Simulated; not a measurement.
Reaction (formal exchange of groups at a C–Si bond): `C[Si]C` + `[CH3][GeH2][Cl]` → `C[CH2][GeH2][Cl]` + `C[SiH]`

Calculated with an electronic-structure code (gas phase, PBE0-D4/def2-TZVP geometries, no zero-point term in ΔE). CCSD(T)/CBS adds triple-zeta CCSD(T) − MP2 to the extrapolated MP2 energy (def2 sets, frozen cores). This one scheme is used for every species. DFT in def2-TZVPP. HSE06 is defined as in plane-wave codes. For Ge outer-core shells are correlated without core-valence functions, which leaves a few kJ/mol of doubt a bond. Scalar relativity is left out up to krypton. One conformer a species, not always the lowest.

(1) Is it downhill or uphill in electronic energy at CCSD(T)/CBS, and by how much? (Best estimate.)

(2) What do these levels give: LDA (SPW92), PBE0-D4, r2SCAN0-D4, BHLYP-D4, ωB97X-V, B2PLYP, HSE06, MP2/def2-SVP, HF/def2-QZVPP, HF/CBS(def2), MP2/CBS(def2), CCSD/CBS(def2)? (Best estimate.)

Largest T1 diagnostic among the species: 0.012.

Results:

(1) The calculation gave: Uphill: ΔE = +51.8 kJ/mol.

(2) The program gave: LDA (SPW92) 54.8, PBE0-D4 53.8, r2SCAN0-D4 56.6, BHLYP-D4 51.0, ωB97X-V 51.1, B2PLYP 54.0, HSE06 55.0, MP2/def2-SVP 39.9, HF/def2-QZVPP 48.0, HF/CBS(def2) 48.2, MP2/CBS(def2) 55.2, CCSD/CBS(def2) 50.6 kJ/mol.

At CCSD(T), def2-SVP lies −16.1 kJ/mol from the extrapolated value and def2-TZVPP −1.5 kJ/mol. Leaving LDA and LC-ωPBE aside and taking each functional with its dispersion term where it has one, the values, not all of them listed here, spread over 7.4 kJ/mol, from BHLYP-D4 to r2SCAN-D4. In def2-TZVPP, CCSD(T) changes the Hartree–Fock value by +3.2 kJ/mol (the triples alone add +1.2 kJ/mol) and MP2 changes it by +6.5 kJ/mol.

Wall times of runs on species here (6 to 11 atoms): LC-wPBE/def2-TZVPP single point, 2.4 s on 4 threads; BHLYP-D4/def2-TZVPP single point (4 runs), 0.95 to 3.6 s each on 2 to 4 threads; r2SCAN0-D4/def2-TZVPP single point (4 runs), 2 to 6.5 s each on 2 to 4 threads; PBE0-D4/def2-TZVP relaxation (4 runs), 9 to 18 s each on 2 to 4 threads; CCSD(T)/def2-TZVPP single point (4 runs), 4.3 s to 2.5 min each on 2 to 4 threads; CCSD(T)/def2-QZVPP single point, 3.9 min on 2 threads. The processor wasn't recorded. The program was a development build.
